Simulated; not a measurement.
Species: CHNS, SMILES `N#CS` (charge 0, multiplicity 1).

Q: Give a relaxed geometry from B3LYP-D3(BJ)/def2-TZVP.

A: The relaxation ends at this geometry (the atoms follow the SMILES, hydrogen last).
Bond lengths (Å): N1–C2 1.155, C2–S3 1.692, S3–H4 1.347. Angles (°): N1–C2–S3 176.4, C2–S3–H4 95.1.
